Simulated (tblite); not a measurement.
`F[C@]([CH]O)(CC)C` [radical] (doublet state). The geometry is computed with GFN2-xTB (gas phase). This method treats the open shell by occupation alone, without spin polarisation.

```
atom  x, y, z in Å
C1     1.8553    0.4535    0.3912
C2     0.4884    0.3589    1.0524
C3    -0.6366   -0.0654    0.0875
C4    -0.8626    0.9605   -1.0271
F5    -1.8092   -0.0934    0.8657
C6    -0.4454   -1.4432   -0.4526
O7    -1.3577   -2.4260   -0.2161
H8     1.8733    1.2348   -0.3635
H9     2.1210   -0.4910   -0.0757
H10    2.6071    0.6905    1.1399
H11    0.2138    1.3228    1.4866
H12    0.5236   -0.3742    1.8613
H13   -0.9481    1.9601   -0.6072
H14   -0.0362    0.9301   -1.7289
H15   -1.7820    0.7199   -1.5560
H16    0.1875   -1.6257   -1.2991
H17   -1.9992   -2.1002    0.4318
```

Task: What is the repulsion energy of the bare nuclei, Σ ZA·ZB/RAB?

Result: 332.35 Eh over 136 pairs, with full nuclear charges and distances in bohr; the largest single term is 20.30 Eh (C3 with F5).

Task: Work out the bond lengths C1–H10, C2–C3, C2–H11, C2–H12, C3–C4, C3–F5, C3–C6, O7–H17 in bohr.

Result: For C1–H10 the difference vector is (0.7518, 0.2370, 0.7487) Å, of length 1.0872 Å. 1 bohr = 0.529177 Å. C1–H10 2.054; C2–C3 2.913; C2–H11 2.064; C2–H12 2.064; C3–C4 2.894; C3–F5 2.660; C3–C6 2.820; O7–H17 1.830 bohr.

Task: How far apart are these pairs, which share no bond: C1···H11, C3···H14, C6···H15, H10···H15?

Result: C1···H11 2.156 Å (2 bonds apart); C3···H14 2.157 Å (2 bonds apart); C6···H15 2.772 Å (3 bonds apart); H10···H15 5.151 Å (5 bonds apart).

Task: What are the angles H9–C1–H10, C2–C1–H8, C1–C2–H11, C1–C2–H12, C2–C3–C6, C4–C3–C6, C6–O7–H17?

Result: From the scalar product of the two bond vectors; for H9–C1–H10 it is -0.3737 Å² over 1.0866 × 1.0872 Å², cos θ = -0.3163. H9–C1–H10 108.4°; C2–C1–H8 111.2°; C1–C2–H11 110.1°; C1–C2–H12 109.6°; C2–C3–C6 112.8°; C4–C3–C6 112.0°; C6–O7–H17 108.5°.

Task: Write the matrix of distances between heavy atoms (Å, lower triangle).

Result: 
```
C1    0.000
C2    1.521  0.000
C3    2.563  1.542  0.000
C4    3.107  2.552  1.532  0.000
F5    3.735  2.349  1.408  2.364  0.000
C6    3.099  2.527  1.492  2.506  2.328  0.000
O7    4.357  3.574  2.487  3.517  2.611  1.362  0.000
```

GFN2-xTB frequencies show an imaginary mode (43i cm⁻¹), so the point is no minimum at that level. 3 starts were optimised and ended at 0.00, 1.68 and 1.74 kcal/mol (GFN2-xTB); the lowest of these is shown.

One conformer stands for the species.

Wall time of the runs with 17 atoms in the input: GFN2-xTB geometry optimisation, 0.25 s; GFN2-xTB harmonic vibrations run, 0.44 s. They ran on one thread of Arm Neoverse V1. The times give a sense of scale, and aren't a controlled comparison. The hosts were shared with other jobs, which can slow a run.
